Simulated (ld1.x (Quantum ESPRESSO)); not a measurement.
# Transferability test, PAW potential for U (Z = 92)

ld1.x (Quantum ESPRESSO) 7.5 input, shortened:

```
&input
   title='U', zed=92., rel=1, dft='PZ', iswitch=3,
   config='[Rn] 5f3 6d1 7s0.5 7p0'
 /
 &inputp
   pseudotype=3, lpaw=.true., tm=.true., lloc=-1, rcloc=1.25,
   nlcc=.true., new_core_ps=.true., rcore=0.75,
   which_augfun='BESSEL', rmatch_augfun=0.90
 /
8
6S  1  0   2.00   0.00  1.85  2.10  0.0
7S  2  0   0.50   0.00  1.85  2.10  0.0
6P  2  1   6.00   0.00  2.30  2.75  0.0
7P  3  1   0.00   0.00  2.30  2.75  0.0
5D  3  2  10.00   0.00  1.25  1.70  0.0
6D  4  2   1.00   0.00  1.25  1.70  0.0
5F  4  3   3.00   0.00  1.20  1.65  0.0
5F  4  3   0.00  -0.30  1.20  1.65  0.0
 &test
   configts(1)='5d10 5f3 6s2 6p6 6d1 7s0.5 7p0'
 /
```

Energies are relative to the spin-unpolarised reference configuration 5d10 5f3 6s2 6p6 6d1 7s0.5 7p0; without spin polarisation the order of configurations can differ from experiment. Spin-polarised rows fill each open shell by Hund’s rule, majority spin first. The frozen-core shift is the all-electron ΔE with the core orbitals held at their reference shape minus the fully relaxed ΔE.

Its overlap operator is not positive definite in a basis up to 400 Ry (lowest eigenvalue p -0.21), so the file is unfit for use: the generalised eigenproblem breaks down once the basis is large enough, and its test numbers describe a broken file.

| valence configuration | charge | ΔE all-electron (eV) | error AE − PS (meV) | frozen-core shift (meV) |
| --- | --- | --- | --- | --- |
| 5d10 5f3 6s2 6p6 6d1 7s2 7p0 | 0 | -12.403 | +4.0 | -6.4 |
| 5d10 5f3 6s2 6p6 6d1 7s1 7p0 | +1 | -5.472 | +2.3 | -2.6 |
| 5d10 5f3 6s2 6p6 6d1 7s0 7p0 | +2 | 6.874 | -3.6 | +3.1 |
| 5d10 5f2 6s2 6p6 6d1 7s2 7p0 | +1 | -3.736 | -164 | -61 |
| 5d10 5f3 6s2 6p6 6d1.5 7s1.5 7p0 | 0 | -11.419 | +4.8 | -5.3 |
| 5d10 5f2 6s2 6p6 6d2 7s1 7p0 | +1 | -2.859 | -85 | -57 |
| 5d10 5f3 6s2 6p6 6d2 7s1 7p0 | 0 | -10.398 | +3.8 | -4.3 |
| 5d10 5f3 6s2 6p6 6d1 7s0.5 7p0 (spin-polarised) | +1.5 | -1.666 | -3.2 | +2.6 |
| 5d10 5f3 6s2 6p6 6d1 7s2 7p0 (spin-polarised) | 0 | -13.742 | +1.2 | -3.0 |

Levels in the configuration 5d10 5f3 6s2 6p6 6d1 7s2 7p0:

```csv
level,all-electron (eV),pseudo (eV)
5d,-99.002,-99.072
5f,-3.485,-3.514
6s,-48.085,-48.072
6p,-23.368,-23.376
6d,-2.475,-2.478
7s,-4.404,-4.401
```

A variational frozen-core shift is positive and of second order in the change. This column holds negative values, so the frozen-core run of ld1.x carries numerical noise or an error of first order here, and the column gives no more than the rough size of the effect.

Note: ghost state, extra bound levels that the all-electron valence spectrum of the same l lacks: s at -1755.1 eV (p not tested). A true bound ghost makes a file unfit for plane-wave use.

Run time: the calculation behind this needed 6.1 s of wall time on one thread (processor not recorded).
